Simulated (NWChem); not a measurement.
Molecule: Al2H6; SMILES of its parts [AlH3].[AlH3]

```xyz
8

Al     1.3158     0.0000    -0.0428
Al    -1.3158     0.0000    -0.0428
H      0.0000     1.1491    -0.0428
H      2.0025     0.0000     1.3795
H      2.0025     0.0000    -1.4652
H      0.0000    -1.1491    -0.0428
H     -2.0025     0.0000     1.3795
H     -2.0025     0.0000    -1.4652
```
Atoms are numbered in this order, from 1.

Level: B3LYP/6-31G* (spherical d) (NWChem), optimised geometry, unscaled harmonic frequencies. B3LYP is NWChem's, with the RPA form of VWN correlation.

```csv
frequency (cm⁻¹),IR intensity (km/mol)
215,10.6
367,0.0
412,0.0
466,0.0
475,0.0
627,223.1
702,601.5
747,0.0
748,0.0
847,239.9
1285,380.7
1378,0.0
1469,1179.5
1524,0.0
1961,138.5
1968,0.0
1982,0.0
1989,426.4
```

```yaml
zero_point_energy: 27.4 kcal/mol
thermal correction to the enthalpy at 298.15 K (with zero-point energy): 31.1 kcal/mol
heat capacity Cv: 17.7 cal/(mol K)
entropy at 298.15 K and 1 atm (symmetry number 4): 65.8 cal/(mol K)
dipole_moment: 0.00 D
```

Rigid rotor and harmonic oscillator.
